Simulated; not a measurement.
A set of 12 reactions (ligand exchange), with CCSD(T)/CBS values in kJ/mol:

```csv
reaction,ΔE
`[NH2][Al]([Cl])[CH2][SiH3]` + HBr → `[NH2][Al]([Cl])[Br]` + `C[SiH3]`,-145.6
`[AlH2][CH2][GeH3]` + `FCS` → `FC[S][AlH2]` + `[CH3][GeH3]`,-115.7
`[SiH3][O][GeH]` + `[OH][Ge][O][SiH3]` → `[SiH3][O][Ge][O][SiH3]` + `[OH][GeH]`,-6.4
`F[SiH2][AlH][Cl]` + `BN` → `B[NH][AlH][Cl]` + `F[SiH3]`,-87.2
`C[O][GeH2][I]` + HCl → `[Cl][GeH2][I]` + CH₃OH,-44.4
`[SiH3][GeH2][SiH3]` + `F[SiH2]N[SiH3]` → `F[SiH2]N([SiH3])[SiH3]` + `[SiH3][GeH3]`,-30.5
`[SiH3][GeH2][SiH3]` + `CB(N)O` → `CB(N)O[SiH3]` + `[SiH3][GeH3]`,-66.6
`BC(=C)[NH][GeH3]` + `C=C([SiH3])S` → `BSC(=C)[SiH3]` + `C=C[NH][GeH3]`,-81.2
`O[SiH](F)N[SiH3]` + `[CH3][Mg][OH]` → `[CH3][Mg][O][SiH3]` + `N[SiH](O)F`,-72.6
`NB(Cl)Br` + HBr → `ClB(Br)Br` + NH₃,57.3
`[CH3][AlH][O][SiH3]` + CH₃NH₂ → `C[NH][AlH][O][SiH3]` + CH₄,-100.6
`C[SiH](F)[SnH3]` + CH₃NH₂ → `C[NH][SnH3]` + `C[SiH2]F`,27.4
```

Program: an electronic-structure code. Geometries: PBE0-D4/def2-TZVP. ΔE: electronic, gas phase. CCSD(T)/CBS adds triple-zeta CCSD(T) − MP2 to the extrapolated MP2 energy (def2 sets, frozen cores). This one scheme is used for every species. DFT in def2-TZVPP. def2 core potentials past Kr. For Br, Ge, I, Mg, Sn outer-core shells are correlated without core-valence functions, which leaves a few kJ/mol of doubt a bond. Scalar relativity is left out up to krypton. Each species was taken in one conformer, which may not be the lowest. Close contacts that the SMILES don't draw, and that count in the energies: Al···F 2.00 Å in `FC[S][AlH2]`; H···Al 1.99 Å in `B[NH][AlH][Cl]`.

**Question.** Give the mean, mean absolute and largest difference (level minus CCSD(T)/CBS, kJ/mol) for: PBE-D4, r2SCAN-D4, PBE0-D4, ωB97X-V, r2SCAN, PBE0, SCS-MP2/def2-TZVPP, CCSD/def2-TZVPP, CCSD(T)/def2-TZVPP, MP2/def2-QZVPP, SCS-MP2/def2-QZVPP, HF/CBS(def2), MP2/CBS(def2), CCSD/CBS(def2). (Estimate.)

**Answer.** Computed: 
```json
{"level": "PBE-D4", "mean": "7.1", "mean absolute": "9.0", "largest": "20.1"}
{"level": "r2SCAN-D4", "mean": "0.7", "mean absolute": "2.6", "largest": "6.9"}
{"level": "PBE0-D4", "mean": "5.1", "mean absolute": "7.2", "largest": "14.7"}
{"level": "ωB97X-V", "mean": "1.6", "mean absolute": "2.3", "largest": "7.6"}
{"level": "r2SCAN", "mean": "0.7", "mean absolute": "2.8", "largest": "6.7"}
{"level": "PBE0", "mean": "5.5", "mean absolute": "7.9", "largest": "16.0"}
{"level": "SCS-MP2/def2-TZVPP", "mean": "-2.8", "mean absolute": "3.8", "largest": "-9.8"}
{"level": "CCSD/def2-TZVPP", "mean": "0.6", "mean absolute": "2.1", "largest": "7.0"}
{"level": "CCSD(T)/def2-TZVPP", "mean": "0.5", "mean absolute": "1.5", "largest": "4.1"}
{"level": "MP2/def2-QZVPP", "mean": "-3.2", "mean absolute": "3.5", "largest": "-10.3"}
{"level": "SCS-MP2/def2-QZVPP", "mean": "-3.3", "mean absolute": "3.8", "largest": "-10.2"}
{"level": "HF/CBS(def2)", "mean": "-3.9", "mean absolute": "10.4", "largest": "-27.9"}
{"level": "MP2/CBS(def2)", "mean": "-3.3", "mean absolute": "3.6", "largest": "-9.9"}
{"level": "CCSD/CBS(def2)", "mean": "0.1", "mean absolute": "1.5", "largest": "3.6"}
```

The largest T1 diagnostic in the set is 0.016, for `[OH][GeH]` (customary mark 0.02).

CCSD(T)/CBS is a level of theory with its own doubt, and the functionals carry their triple-zeta basis error, so these figures describe this set and don't rank the functionals.

Wall-clock times of runs on species here (2 to 13 atoms): PBE-D4/def2-TZVPP single point (44 runs), 0.25 to 8 s each on 2 to 4 threads, plus one NVIDIA H100 GPU for 2 of the runs; r2SCAN-D4/def2-TZVPP single point (44 runs), 0.6 to 14 s each on 2 to 4 threads, plus one NVIDIA H100 GPU for 2 of the runs; wB97X-V/def2-TZVPP single point (44 runs), 0.6 to 26 s each on 2 to 4 threads, plus one NVIDIA H100 GPU for 2 of the runs; MP2/def2-QZVPP single point (31 runs), 3.4 to 59 s each on 2 to 4 threads, plus one NVIDIA H100 GPU for 2 of the runs; PBE0-D4/def2-TZVP relaxation (44 runs), 0.65 s to 2.8 min each on 2 to 4 threads, plus one NVIDIA H100 GPU for 3 of the runs; PBE0-D4/def2-TZVP vibrational analysis (38 runs), 1.5 s to 6.6 min each on 2 to 4 threads, plus one NVIDIA H100 GPU for 2 of the runs. They ran on various AMD EPYC, Arm Neoverse and Intel Xeon processors (where recorded). Some hosts and some GPUs were shared, and the program was a development build.
